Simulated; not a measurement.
Tl3+, configuration [Xe] 4f14 5d10. Method: Dirac Kohn-Sham, AM05, spin-unpolarised, spherical densities, finite nucleus; Fermi nuclear charge, rms radius 5.4759 fm; computed with a radial shooting solver on a logarithmic mesh with Libxc functionals.

Unscreened Slater integrals over Kohn-Sham orbitals (eV). Large and small components are both included. Empty in this configuration: 6s1/2.

integral           value
F0(5d5/2,5d5/2)   18.086
F2(5d5/2,5d5/2)   9.4410
F4(5d5/2,5d5/2)   6.2852
F0(5d5/2,5d3/2)   18.383
F2(5d5/2,5d3/2)   9.5882
G2(5d5/2,5d3/2)   9.5732
G4(5d5/2,5d3/2)   6.3769
F0(5d5/2,5p3/2)   20.278
F2(5d5/2,5p3/2)   10.218
G1(5d5/2,5p3/2)   12.500
G3(5d5/2,5p3/2)   7.7569
F0(5d5/2,5p1/2)   20.885
G3(5d5/2,5p1/2)   7.0907
F0(5d5/2,6s1/2)   13.168
G2(5d5/2,6s1/2)   3.1285
F0(5d3/2,5d3/2)   18.697
F2(5d3/2,5d3/2)   9.7619
F0(5d3/2,5p3/2)   20.718
F2(5d3/2,5p3/2)   10.575
G1(5d3/2,5p3/2)   13.136
G3(5d3/2,5p3/2)   8.1545
F0(5d3/2,5p1/2)   21.378
G1(5d3/2,5p1/2)   12.194
F0(5d3/2,6s1/2)   13.258
G2(5d3/2,6s1/2)   2.8776
F0(5p3/2,5p3/2)   23.659
F2(5p3/2,5p3/2)   12.740
F0(5p3/2,5p1/2)   24.723
G2(5p3/2,5p1/2)   12.906
F0(5p3/2,6s1/2)   13.795
G1(5p3/2,6s1/2)   1.2418
F0(5p1/2,5p1/2)   26.006
F0(5p1/2,6s1/2)   13.960
G1(5p1/2,6s1/2)  0.96368
F0(6s1/2,6s1/2)   11.296

Time and hardware: the calculation behind this took 0.23 s (wall time) on one thread (processor not recorded).
